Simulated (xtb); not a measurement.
Input for xtb:
```
$ xtb mol.xyz --gfn 0 --uhf 2 --alpb ch2cl2 --json

# file mol.xyz
6

C     -1.07799219     0.02838501     0.00627118
C      0.34217185    -0.47008600     0.13522217
N      1.23983392     0.32551057    -0.11379751
H     -1.55551587    -0.60779227    -0.73783391
H     -1.53194100    -0.09395255     0.98882234
H     -1.17645856     1.07337678    -0.30336599
```

Q: What is the computed total energy (GFN0-xTB with ALPB(ch2cl2) (xtb))?

A: -8.662728 Ha

Q: Give the partial charges in atom order at the level GFN0-xTB with ALPB(ch2cl2).

A: C1 -0.36, C2 0.45, N3 -0.70, H4 0.19, H5 0.19, H6 0.23
